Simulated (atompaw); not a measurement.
# Building the PAW (atompaw) potential for Mo (Z = 42) (PBE, scalar-relativistic).

molybdenum (Mo), PAW, made with atompaw 4.2.0.5 (PBE, scalar-relativistic). Core [Kr], reference 4d4 5s2 5p0. Waves: 5s (bound): rc 3.00 bohr; 5s channel at 2.15 Ry: rc 3.00 bohr; 5p (bound, empty): rc 3.00 bohr; 5p channel at 0.2 Ry: rc 3.00 bohr; 4d (bound): rc 2.75 bohr; 4d channel at 0.15 Ry: rc 2.75 bohr. Local part: troulliermartins scheme with l = 3 at 0 Ry, radius 2.85 bohr. Core correction: smooth core density matched at 2.30 bohr. Augmentation charge: besselshape compensation charge, radius 2.70 bohr; PAW radius 3.00 bohr; waves and projectors: custom polynom vanderbiltortho.

Does this generation succeed?

No. atompaw 4.2.0.5 stopped with "atompaw: The overlap operator has at least one negative eigenvalue!": the overlap operator built from these waves and projectors is not positive definite.

Cost: the atompaw run behind this lasted 2.9 s of wall time on one thread (processor not recorded).
